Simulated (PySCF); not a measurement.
C6H6O13Zn4 with the pieces (SMILES) O=C[O-], start 2 (charge 0, multiplicity 1), PBE0-D3(BJ)/def2-SVP (PySCF 2.14.0). The calculation was stopped at its time limit.

```python
import json, numpy as np
from pyscf import gto, dft
from fastk import lowrank_exchange
atoms = """
O      0.000066    -0.000056    -0.000104
Zn     1.137849     1.137192     1.135656
Zn     1.136110    -1.138112    -1.136774
Zn    -1.136939     1.136569    -1.137254
Zn    -1.136806    -1.135834     1.138045
C      3.587414     0.001839    -0.004513
O      3.037111     0.795354     0.789923
O      3.035938    -0.792666    -0.797111
C     -3.587318    -0.002504    -0.002147
O     -3.036491     0.791701    -0.795499
O     -3.036363    -0.795438     0.792413
C     -0.001902     3.587328     0.000636
O      0.792856     3.036663     0.793545
O     -0.795624     3.036211    -0.793026
C      0.002954    -3.587404     0.006164
O     -0.791018    -3.035711     0.799153
O      0.795388    -3.037320    -0.789495
C      0.000372     0.003409     3.587299
O      0.796535     0.794184     3.035574
O     -0.795497    -0.788820     3.037238
C     -0.001613    -0.002524    -3.587449
O      0.790234    -0.798084    -3.036388
O     -0.792899     0.793827    -3.036731
H      4.698092     0.003035    -0.006512
H     -4.697998    -0.003674    -0.003213
H     -0.003381     4.698007     0.001791
H      0.004410    -4.698081     0.008738
H      0.000551     0.004395     4.697979
H     -0.002135    -0.003286    -4.698130
"""
def scf(charge, spin, dm0=None):
    mol = gto.M(atom=atoms, basis='def2-svp', ecp={}, charge=charge, spin=spin, verbose=4, max_memory=30240)
    mf = dft.KS(mol, xc='pbe0').density_fit(auxbasis="def2-universal-jkfit")
    mf.disp = 'd3bj'
    mf.grids.level = 3
    mf.conv_tol = 1e-8
    mf.max_cycle = 60
    mf.kernel(dm0)
    if not mf.converged:
        mf = mf.newton().run(mf.mo_coeff, mf.mo_occ).undo_soscf()
    return mf
mf = scf(0, 0)
lowrank_exchange(mf)  # same exchange matrices as the stock routine, built faster for response steps
e, occ = np.ravel(mf.mo_energy), np.ravel(mf.mo_occ)
ev = 27.211386245988
occupied, empty = np.sort(e[occ > 0]) * ev, np.sort(e[occ == 0]) * ev
print("highest occupied levels (eV):", np.round(occupied[-6:], 3))
print("lowest empty levels (eV):", np.round(empty[:6], 3))
res = dict(converged=bool(mf.converged), energy=mf.e_tot, dispersion=float(mf.get_dispersion()) if mf.do_disp() else 0.0, nlc=bool(mf.do_nlc()), nao=mf.mol.nao, cycles=mf.cycles,
           occupied=occupied[-8:].tolist(), empty=empty[:8].tolist(), dipole=mf.dip_moment().tolist(), s2=float(mf.spin_square()[0]),
           mulliken=mf.mulliken_pop(verbose=3)[1].tolist(), meta_lowdin=mf.mulliken_meta(verbose=3)[1].tolist())
mf.grids = dft.gen_grid.Grids(mf.mol).set(level=1).build()  # coarser grid for the response steps
res["stable_to_uks"] = bool(mf.stability(internal=False, external=True, return_status=True)[3])
for singlet, n in ((True, 6), (False, 3)):
    td = mf.TDA(); td.singlet = singlet; td.nstates = n; td.conv_tol = 1e-4; td.kernel(); td.analyze(verbose=3)
    res["singlets" if singlet else "triplets"] = dict(e=(td.e * ev).tolist(), converged=np.ravel(td.converged).tolist(), f=td.oscillator_strength().tolist() if singlet else None)
dm = mf.make_rdm1()
res["vertical"] = []
for charge, spin in [(1, 1), (-1, 1)]:
    ion = scf(charge, spin, np.array([dm / 2, dm / 2]) if dm.ndim == 2 else dm.sum(0))
    res["vertical"].append(dict(charge=charge, spin=spin, energy=ion.e_tot, converged=bool(ion.converged), s2=float(ion.spin_square()[0]), homo=float(np.ravel(ion.mo_energy)[np.ravel(ion.mo_occ) > 0].max() * ev)))
json.dump(res, open("result.json", "w"))
```

The last lines of the output:

```
charge of   21O =     -0.41876
charge of   22O =     -0.41875
charge of   23H =      0.04723
charge of   24H =      0.04723
charge of   25H =      0.04723
charge of   26H =      0.04723
charge of   27H =      0.04723
charge of   28H =      0.04723
 ** Mulliken atomic charges  **
charge of    0O =     -1.30117
charge of    1Zn =      1.35127
charge of    2Zn =      1.35128
charge of    3Zn =      1.35127
charge of    4Zn =      1.35127
charge of    5C =      0.44036
charge of    6O =     -0.60645
charge of    7O =     -0.60642
charge of    8C =      0.44036
charge of    9O =     -0.60642
charge of   10O =     -0.60645
charge of   11C =      0.44036
charge of   12O =     -0.60642
charge of   13O =     -0.60645
charge of   14C =      0.44036
charge of   15O =     -0.60643
charge of   16O =     -0.60644
charge of   17C =      0.44036
charge of   18O =     -0.60643
charge of   19O =     -0.60643
charge of   20C =      0.44036
charge of   21O =     -0.60644
charge of   22O =     -0.60643
charge of   23H =      0.08852
charge of   24H =      0.08852
charge of   25H =      0.08852
charge of   26H =      0.08852
charge of   27H =      0.08852
charge of   28H =      0.08852
tot grids = 143016
rhf_real2complex: lowest eigs of H = [0.23798198 0.23798499 0.23799415]
<class 'pyscf.df.df_jk.DFRKS'> wavefunction is stable in the real -> complex stability analysis
rhf_external: lowest eigs of H = [0.17083359 0.17088722 0.17092743]
<class 'pyscf.df.df_jk.DFRKS'> wavefunction is stable in the RHF/RKS -> UHF/UKS stability analysis

******** <class 'pyscf.tdscf.rks.TDA'> for <class 'pyscf.df.df_jk.DFRKS'> ********
nstates = 6 singlet
deg_eia_thresh = 1.000e-03
wfnsym = None
conv_tol = 0.0001
eigh lindep = 1e-12
eigh level_shift = 0
eigh max_cycle = 100

Excitation energies (eV)
[6.69362835 6.69573064 6.69573276 6.69573992 6.69940974 6.6994117 ]

** Singlet excitation energies and oscillator strengths **
Excited State   1:      6.69363 eV    185.23 nm  f=0.0000
Excited State   2:      6.69573 eV    185.17 nm  f=0.0000
Excited State   3:      6.69573 eV    185.17 nm  f=0.0000
Excited State   4:      6.69574 eV    185.17 nm  f=0.0000
Excited State   5:      6.69941 eV    185.07 nm  f=0.0000
Excited State   6:      6.69941 eV    185.07 nm  f=0.0000

******** <class 'pyscf.tdscf.rks.TDA'> for <class 'pyscf.df.df_jk.DFRKS'> ********
nstates = 3 triplet
deg_eia_thresh = 1.000e-03
wfnsym = None
conv_tol = 0.0001
eigh lindep = 1e-12
eigh level_shift = 0
eigh max_cycle = 100
```
